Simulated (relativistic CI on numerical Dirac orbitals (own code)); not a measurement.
Calculated at this level of theory: Dirac-Coulomb-Breit CI, KLI orbitals optimised for each configuration, model QED (radiative potential, 1s self-energy scaled to tabulated hydrogen-like ionisation energies), unscaled Slater integrals (own radial code, finite nucleus).

Configurations in the expansion (outside the closed core [Ne]): 3s2.3p6.3d6, 3s2.3p5.3d7, 3s2.3p4.3d8, 3s.3p6.3d7, 3p6.3d8, 3s.3p5.3d8, 3s2.3p6.3d5.4s, 3s2.3p6.3d5.4p, 3s2.3p4.3d7.4s, 3s2.3p6.3d5.4d, 3s2.3p5.3d6.4s, 3s2.3p4.3d7.4p, 3s2.3p6.3d5.4f, 3s2.3p4.3d7.4d, 3s2.3p5.3d6.4p, 3s.3p5.3d7.4s, 3s2.3p6.3d4.4s2, 3s2.3p5.3d6.4d, 3s.3p6.3d6.4s, 3s2.3p6.3d5.5s, 3s2.3p5.3d5.4s2, 3p6.3d7.4s, 3p6.3d7.4d, 3s.3p6.3d5.4s2. Levels of other configurations are missing.

At this charge energies of transitions that change n are usually good to better than 1 %, and those within a shell (Δn = 0) to a few per cent.

Outline of the computed level scheme of Bk LXXIV. Lowest level of each configuration: 3s2.3p6.3d6 3F_4 at 0.000 eV; 3s2.3p5.3d7 5G°_6 at 709.383 eV.

Some strong electric-dipole decays among the lowest 45 levels: 3s2.3p5.3d7 3D°_3 → 3s2.3p6.3d6 3F_4 (6.1e+12 s⁻¹); 3s2.3p5.3d7 3F°_4 → 3s2.3p6.3d6 3F_4 (4.9e+12 s⁻¹); 3s2.3p5.3d7 3P°_1 → 3s2.3p6.3d6 3P_2 (4.2e+12 s⁻¹); 3s2.3p5.3d7 3P°_2 → 3s2.3p6.3d6 3P_2 (2.7e+12 s⁻¹); 3s2.3p5.3d7 3P°_1 → 3s2.3p6.3d6 3P_0 (2.6e+12 s⁻¹); 3s2.3p5.3d7 1P°_1 → 3s2.3p6.3d6 3P_2 (2.2e+12 s⁻¹); 3s2.3p5.3d7 3D°_3 → 3s2.3p6.3d6 3P_2 (1.6e+12 s⁻¹); 3s2.3p5.3d7 3G°_5 → 3s2.3p6.3d6 3F_4 (8.7e+11 s⁻¹).

LS names give the leading component of a level, which can be under half, so a name can repeat, a term be missing and a line seem to break the LS rules.

Run time: the calculation behind this took 21 s on one thread (processor not recorded).
